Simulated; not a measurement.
Molecular dynamics of CH3AgS

The input (input.yaml):

```yaml
crystal:
  periodic: [false, false, false]
  atoms:
    - { symbol: C, position_ang: [-0.177345, 0.476078, -0.55553] }
    - { symbol: S, position_ang: [0.069019, -1.311082, -0.172805] }
    - { symbol: Ag, position_ang: [1.847034, -1.273754, 1.319535] }
    - { symbol: H, position_ang: [-0.612031, 0.553505, -1.546593] }
    - { symbol: H, position_ang: [0.802457, 1.019028, -0.457118] }
    - { symbol: H, position_ang: [-0.854822, 0.914448, 0.215324] }
basis:
  gaussian: { orbitals: def2-SVP }
hamiltonian:
  xc: lda
md:
  timestep: 0.25
  n_steps: 150
  ensemble: nvt_nose_hoover
  temperature: 500.0
  initial_velocities: maxwell_boltzmann
  seed: 896927
  nose_hoover: { tau: 20.0, chain_length: 5 }
  masses: [{ species: H, mass: 3.016 }]
```

Launched with:

```bash
$ dft run input.yaml --threads 1 --pin off --max-ram 2048MiB --backend cpu --events-out ev --progress --plain --runs-dir out
```

It goes on from the last frame of an earlier run, with new velocities.

Output, in part (one step line in 6, the closing report, with atoms numbered from 0):

```
md step     0: t =     0.00 fs  T =   500.0 K  F+E_penalty+E_count = -15861.40153015 eV  E_kin = 0.258520 eV  conserved = -15861.14301016 eV  (40 SCF iters)
md step     6: t =     1.50 fs  T =   437.9 K  F+E_penalty+E_count = -15861.36933645 eV  E_kin = 0.226403 eV  conserved = -15861.14298693 eV  (30 SCF iters)
md step    12: t =     3.00 fs  T =   380.4 K  F+E_penalty+E_count = -15861.33927208 eV  E_kin = 0.196680 eV  conserved = -15861.14298166 eV  (24 SCF iters)
md step    18: t =     4.50 fs  T =   334.9 K  F+E_penalty+E_count = -15861.31495621 eV  E_kin = 0.173151 eV  conserved = -15861.14298516 eV  (24 SCF iters)
md step    24: t =     6.00 fs  T =   297.9 K  F+E_penalty+E_count = -15861.29453313 eV  E_kin = 0.154043 eV  conserved = -15861.14299148 eV  (24 SCF iters)
md step    30: t =     7.50 fs  T =   263.2 K  F+E_penalty+E_count = -15861.27472019 eV  E_kin = 0.136097 eV  conserved = -15861.14298993 eV  (42 SCF iters)
md step    36: t =     9.00 fs  T =   233.3 K  F+E_penalty+E_count = -15861.25684135 eV  E_kin = 0.120620 eV  conserved = -15861.14296924 eV  (24 SCF iters)
md step    42: t =    10.50 fs  T =   228.8 K  F+E_penalty+E_count = -15861.25150282 eV  E_kin = 0.118294 eV  conserved = -15861.14294846 eV  (23 SCF iters)
md step    48: t =    12.00 fs  T =   269.7 K  F+E_penalty+E_count = -15861.26854223 eV  E_kin = 0.139464 eV  conserved = -15861.14296250 eV  (24 SCF iters)
md step    54: t =    13.50 fs  T =   343.1 K  F+E_penalty+E_count = -15861.30028046 eV  E_kin = 0.177374 eV  conserved = -15861.14300388 eV  (24 SCF iters)
md step    60: t =    15.00 fs  T =   408.2 K  F+E_penalty+E_count = -15861.32523360 eV  E_kin = 0.211062 eV  conserved = -15861.14302337 eV  (31 SCF iters)
md step    66: t =    16.50 fs  T =   442.6 K  F+E_penalty+E_count = -15861.33210784 eV  E_kin = 0.228837 eV  conserved = -15861.14299923 eV  (31 SCF iters)
md step    72: t =    18.00 fs  T =   464.9 K  F+E_penalty+E_count = -15861.33116271 eV  E_kin = 0.240358 eV  conserved = -15861.14296757 eV  (31 SCF iters)
md step    78: t =    19.50 fs  T =   503.9 K  F+E_penalty+E_count = -15861.33723765 eV  E_kin = 0.260552 eV  conserved = -15861.14296705 eV  (31 SCF iters)
md step    84: t =    21.00 fs  T =   560.2 K  F+E_penalty+E_count = -15861.35002208 eV  E_kin = 0.289637 eV  conserved = -15861.14298775 eV  (30 SCF iters)
md step    90: t =    22.50 fs  T =   609.3 K  F+E_penalty+E_count = -15861.35692046 eV  E_kin = 0.315029 eV  conserved = -15861.14300264 eV  (30 SCF iters)
md step    96: t =    24.00 fs  T =   627.9 K  F+E_penalty+E_count = -15861.34673066 eV  E_kin = 0.324648 eV  conserved = -15861.14300040 eV  (30 SCF iters)
md step   102: t =    25.50 fs  T =   610.4 K  F+E_penalty+E_count = -15861.31779870 eV  E_kin = 0.315597 eV  conserved = -15861.14297516 eV  (30 SCF iters)
md step   108: t =    27.00 fs  T =   578.2 K  F+E_penalty+E_count = -15861.28199881 eV  E_kin = 0.298959 eV  conserved = -15861.14293159 eV  (31 SCF iters)
md step   114: t =    28.50 fs  T =   575.2 K  F+E_penalty+E_count = -15861.26164644 eV  E_kin = 0.297410 eV  conserved = -15861.14290098 eV  (30 SCF iters)
md step   120: t =    30.00 fs  T =   634.8 K  F+E_penalty+E_count = -15861.27243441 eV  E_kin = 0.328223 eV  conserved = -15861.14291739 eV  (30 SCF iters)
md step   126: t =    31.50 fs  T =   743.6 K  F+E_penalty+E_count = -15861.30578310 eV  E_kin = 0.384454 eV  conserved = -15861.14296440 eV  (30 SCF iters)
md step   132: t =    33.00 fs  T =   851.5 K  F+E_penalty+E_count = -15861.33596644 eV  E_kin = 0.440283 eV  conserved = -15861.14298825 eV  (30 SCF iters)
md step   138: t =    34.50 fs  T =   923.5 K  F+E_penalty+E_count = -15861.34679903 eV  E_kin = 0.477491 eV  conserved = -15861.14296964 eV  (30 SCF iters)
md step   144: t =    36.00 fs  T =   964.7 K  F+E_penalty+E_count = -15861.34326856 eV  E_kin = 0.498771 eV  conserved = -15861.14294493 eV  (29 SCF iters)
md step   150: t =    37.50 fs  T =   992.8 K  F+E_penalty+E_count = -15861.33594596 eV  E_kin = 0.513292 eV  conserved = -15861.14294434 eV  (44 SCF iters)
Total energy: -15861.33598646 eV, -582.8933463027 hartree
Atom 0 at    -0.162170     0.438171    -0.461512 Å, force     1.815259     0.426192    -1.315344 eV/Å
Atom 1 at     0.126498    -1.298461    -0.242391 Å, force     0.631230    -0.853777     0.895673 eV/Å
Atom 2 at     1.826292    -1.268671     1.328520 Å, force    -0.251981    -0.142969    -0.257164 eV/Å
Atom 3 at    -0.988118     0.370992    -1.175946 Å, force    -0.640245     0.712289    -0.198171 eV/Å
Atom 4 at     0.735848     0.915275    -1.001516 Å, force    -1.001252    -0.313334     0.405477 eV/Å
Atom 5 at    -0.341729     1.035706     0.432987 Å, force    -0.553010     0.171599     0.469530 eV/Å
Dipole moment:     0.322690     0.280046     0.292766 e Å
```

All steps were run. The conserved energy stayed within 0.019 meV per atom of its start (net change 0.011 meV per atom), so the integration is sound. The mean temperature of the second half is 39 % above the set value. A run of 0.037 ps of so small a system gives no equilibrium averages.

The same pairs are bonded in the first frame and the last. Pairs count as bonded within 1.25 times the sum of covalent radii (0.12 Å more for H–H).

Last frame:

```xyz
6
Properties=species:S:1:pos:R:3
C -0.162 0.438 -0.462
S 0.127 -1.298 -0.242
Ag 1.826 -1.269 1.329
H -0.988 0.371 -1.176
H 0.736 0.915 -1.002
H -0.342 1.036 0.433
```

Time of the run: 3.4 min on 1 thread of Arm Neoverse V1, on a shared host, peak memory 0.13 GiB.
